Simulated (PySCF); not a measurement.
C3H9BN2, SMILES CB1NCCN1. Atoms are numbered in the order given.

```xyz
15

C      2.3239    -0.1579    -0.3128
B      0.7618    -0.0478    -0.1182
N     -0.1773    -1.1212    -0.1720
C     -1.4887    -0.6720     0.2803
C     -1.4110     0.8654     0.1296
N      0.0213     1.1359     0.1745
H      2.5962    -0.9689    -1.0080
H      2.7705     0.7759    -0.6913
H      2.8157    -0.3813     0.6508
H      0.0379    -2.1081    -0.1319
H     -1.6731    -0.9434     1.3398
H     -2.3182    -1.0953    -0.3120
H     -1.8573     1.1789    -0.8361
H     -1.9733     1.3785     0.9287
H      0.3397     2.0873     0.0510
```

Coordinates come from a B3LYP-D3(BJ)/def2-SVP optimisation. The values are those of a single conformer.

Computed with PBE/def2-TZVP in PySCF.

ESP charges are fitted to the potential on shells at 1.4 to 2.0 van der Waals radii. Atomic charges (e):

| atom | ESP fit | IAO | meta-Löwdin | Mulliken |
|---|---|---|---|---|
| C1 | -0.86 | -0.59 | -0.47 | -0.45 |
| B2 | 0.59 | 0.25 | 0.15 | 0.17 |
| N3 | -0.58 | -0.43 | -0.34 | -0.34 |
| C4 | -0.02 | -0.15 | -0.11 | -0.08 |
| C5 | -0.02 | -0.15 | -0.11 | -0.08 |
| N6 | -0.58 | -0.43 | -0.34 | -0.34 |
| H7 | 0.20 | 0.15 | 0.12 | 0.12 |
| H8 | 0.20 | 0.15 | 0.12 | 0.12 |
| H9 | 0.20 | 0.16 | 0.13 | 0.13 |
| H10 | 0.32 | 0.26 | 0.23 | 0.20 |
| H11 | 0.06 | 0.12 | 0.09 | 0.08 |
| H12 | 0.06 | 0.14 | 0.11 | 0.10 |
| H13 | 0.06 | 0.12 | 0.09 | 0.08 |
| H14 | 0.06 | 0.14 | 0.11 | 0.10 |
| H15 | 0.31 | 0.26 | 0.23 | 0.20 |

Computed Mayer and Wiberg (Löwdin basis) orders of the bonds:
| bond | Mayer | Wiberg |
|---|---|---|
| C1–B2 | 1.03 | 1.29 |
| B2–N3 | 1.28 | 1.58 |
| N3–C4 | 1.02 | 1.26 |
| C4–C5 | 1.07 | 1.18 |
| B2–N6 | 1.28 | 1.59 |
| C5–N6 | 1.02 | 1.26 |
| C1–H7 | 0.95 | 0.87 |
| C1–H8 | 0.96 | 0.87 |
| C1–H9 | 0.94 | 0.86 |
| N3–H10 | 0.92 | 0.87 |
| C4–H11 | 0.94 | 0.87 |
| C4–H12 | 0.95 | 0.88 |
| C5–H13 | 0.94 | 0.87 |
| C5–H14 | 0.95 | 0.88 |
| N6–H15 | 0.92 | 0.87 |
